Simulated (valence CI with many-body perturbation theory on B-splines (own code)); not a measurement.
Sg25+: calculated level list

Computed by valence CI with perturbative core correlation (CI+MBPT): three valence electrons over a frozen Dirac-Fock core [Xe] 4f14 5d10, radial functions for each j: 8 s, 8 p, 9 d, 9 f, 6 g, 3 h, 2 i, with the one-electron correlation potential Σ1, the two-electron term Σ2, the three-electron term Σ3, Breit, model QED; selected CI, second order for the rest (own B-spline code, finite nucleus).

No measured levels were compared; by estimate terms of the open shell hold to a few per cent of their energy, and close levels can change places; configurations with another count of f electrons can be misplaced by thousands of cm⁻¹. Core correlation moves these levels by up to 13000 cm⁻¹, and in measured spectra 5 to 20 % of such shifts remained as error; rates that hang on mixing are uncertain with them. The start configuration was taken from a lighter ion of the sequence.

Levels 46 to 62 of 62, with energies above the lowest level, (5f5/2 6s^2) J=5/2. "Leading %" is the weight of the configuration and term that name the level; weights of strongly mixed levels are sums over their largest components and can fall short. In the jj column 3d3/2^4 stands for four electrons in 3d with j = 3/2. Lifetimes count E1, E2, E3, M1 and M2 decay at the calculated energies, and are blank where another channel may lead or the interval is too uncertain; long ones can be off by a factor of two.

```csv
No.,Configuration,Term,J,E (cm⁻¹),Leading %,Lifetime,g,Second component,Leading jj
46,5f³,²H°,11/2,139400,71,37.2 μs,1.079,11 % 5f³ ²I°,5f5/2 5f7/2^2 (88 %)
47,5f³,⁴S°,3/2,141200,34,7.21 μs,1.255,32 % 5f³ ²D°,5f5/2 5f7/2^2 (94 %)
48,5f³,²D°,5/2,148470,71,8.14 μs,1.182,18 % 5f³ ⁴F°,5f5/2 5f7/2^2 (96 %)
49,5f³,⁴D°,7/2,150630,75,5.86 μs,1.330,14 % 5f³ ²F°,5f5/2^2 5f7/2 (50 %)
50,5f³,²H°,9/2,150960,49,4.80 μs,1.060,28 % 5f³ ⁴G°,5f5/2 5f7/2^2 (85 %)
51,5f³,²P°,1/2,154120,59,2.40 μs,0.393,40 % 5f³ ⁴D°,5f5/2 5f7/2^2 (98 %)
52,5f³,⁴G°,11/2,154430,43,4.43 μs,1.110,33 % 5f³ ²I°,5f5/2 5f7/2^2 (93 %)
53,5f³,²I°,13/2,158270,88,6.47 μs,1.058,12 % 5f³ ²K°,5f5/2 5f7/2^2 (98 %)
54,5f³,²D°,3/2,160970,47,1.02 μs,1.008,36 % 5f³ ⁴D°,5f5/2 5f7/2^2 (95 %)
55,5f³,²L°,17/2,161790,100,1.19 ms,1.057,,5f5/2 5f7/2^2 (100 %)
56,5f³,²F°,5/2,166730,50,2.16 μs,1.000,31 % 5f³ ⁴D°,5f5/2 5f7/2^2 (96 %)
57,5f²6s,²S,1/2,173430,79,15.7 μs,1.945,11 % 5f²6s ⁴P,5f7/2^2 6s (94 %)
58,5f³,²G°,9/2,177500,72,2.85 μs,1.121,12 % 5f³ ⁴F°,5f5/2 5f7/2^2 (48 %)
59,5f³,²K°,15/2,178300,56,33.5 μs,1.074,25 % 5f³ ⁴I°,5f7/2^3 (85 %)
60,5f³,²G°,7/2,179980,46,1.32 μs,1.045,41 % 5f³ ²F°,5f5/2 5f7/2^2 (53 %)
61,5f³,²F°,7/2,186960,58,415 ns,1.079,31 % 5f³ ²G°,5f5/2 5f7/2^2 (85 %)
62,5f³,²G°,9/2,190970,62,1.91 μs,1.080,26 % 5f³ ²H°,5f7/2^3 (52 %)
```

Where two levels of one J and parity lie close, their mixing, g and order are uncertain.

Run time: the calculation behind this took 3 min of wall time on one thread of Arm Neoverse V1. The host was shared with other jobs.
